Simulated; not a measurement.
Sn III, 48 electrons, occupied as [Kr] 4d10 5s2. Calculated with a radial shooting solver on a logarithmic mesh with Libxc functionals: Dirac Kohn-Sham, revPBE, spin-unpolarised, spherical densities, point nucleus.

Radial electron density D(r) = 4 pi r^2 rho(r):

| r (bohr) | D(r) (e/bohr) |
|---|---|
| 0.002377 | 6.899 |
| 0.002745 | 8.694 |
| 0.00317 | 10.89 |
| 0.003661 | 13.56 |
| 0.004228 | 16.75 |
| 0.004883 | 20.52 |
| 0.005639 | 24.87 |
| 0.006512 | 29.81 |
| 0.007521 | 35.25 |
| 0.008686 | 41.05 |
| 0.01011 | 47.31 |
| 0.01168 | 53.03 |
| 0.01349 | 58.11 |
| 0.01558 | 62.10 |
| 0.01799 | 64.59 |
| 0.02077 | 65.30 |
| 0.02399 | 64.26 |
| 0.02771 | 61.85 |
| 0.032 | 58.94 |
| 0.03695 | 56.74 |
| 0.04268 | 56.54 |
| 0.04929 | 59.24 |
| 0.05692 | 64.87 |
| 0.06574 | 72.21 |
| 0.07592 | 78.93 |
| 0.08768 | 82.32 |
| 0.1013 | 80.54 |
| 0.1169 | 73.88 |
| 0.1351 | 65.11 |
| 0.156 | 58.44 |
| 0.1801 | 57.14 |
| 0.208 | 61.13 |
| 0.2402 | 66.42 |
| 0.2775 | 67.36 |
| 0.3204 | 60.48 |
| 0.3701 | 47.17 |
| 0.4274 | 32.87 |
| 0.4936 | 23.22 |
| 0.57 | 20.32 |
| 0.6583 | 21.84 |
| 0.7603 | 23.52 |
| 0.878 | 22.45 |
| 1.022 | 18.28 |
| 1.18 | 13.20 |
| 1.363 | 8.694 |
| 1.574 | 5.479 |
| 1.818 | 3.445 |
| 2.1 | 2.181 |
| 2.425 | 1.342 |
| 2.801 | 0.7591 |
| 3.235 | 0.3762 |
| 3.736 | 0.1574 |
| 4.314 | 0.05343 |
| 4.982 | 0.01397 |
| 5.754 | 0.002682 |
| 6.645 | 0.0003616 |

D(r) has 4 maxima, at r = 0.0204, 0.0898, 0.264, 0.779 bohr, and minima at 0.0404, 0.173, 0.570 bohr, inside which lie 2.04, 11.20, 28.98 electrons.

Run time: the calculation behind this took 0.16 s (wall time) on one thread (processor not recorded).
